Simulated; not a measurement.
The numbers below are computed, except where a source is named.
Exchange energies: the exact (Fock) value of the Kohn-Sham orbitals and density-functional approximations, as 100 (|E| - |E exact|)/|E exact|, negative where the magnitude is too small. Species: Au [Xe] 4f14 5d10 6s1; Sb [Kr] 4d10 5s2 5p3; Np25+ [Xe] 4f14. Level of theory: non-relativistic Kohn-Sham, exchange-only PBE, spin-polarised, spherical densities, point nucleus (a radial shooting solver on a logarithmic mesh with Libxc functionals). Every spin shell is full or empty, so the densities are truly spherical. Functionals are evaluated on that one density, not self-consistently.

functional             Au        Sb     Np25+
exact (hartree)  -338.002  -163.701  -415.285
LDA                 -3.78     -4.82     -3.75
B88                 +0.11     +0.02     +0.04
PBE                 -0.30     -0.43     -0.37
PW86                -0.34     -0.20     -0.43
OPTX                +1.92     +1.24     +1.98
WC                  -0.58     -0.86     -0.64
AM05                -3.58     -4.50     -3.54
B86b                +0.04     -0.01     -0.04
G96                 +0.50     +0.34     +0.45
EV93                -0.47     -0.32     -0.50
TPSS                -0.38     -0.30     -0.48
revTPSS             -0.86     -0.93     -0.94
r2SCAN              -0.15     -0.11     -0.23
TASK                -1.81     -2.23     -1.74
MVS                 +0.10     +0.07     +0.01

Time and hardware: 3 timed runs behind this took 0.31 to 0.57 s of wall time each, on one thread (processor not recorded).
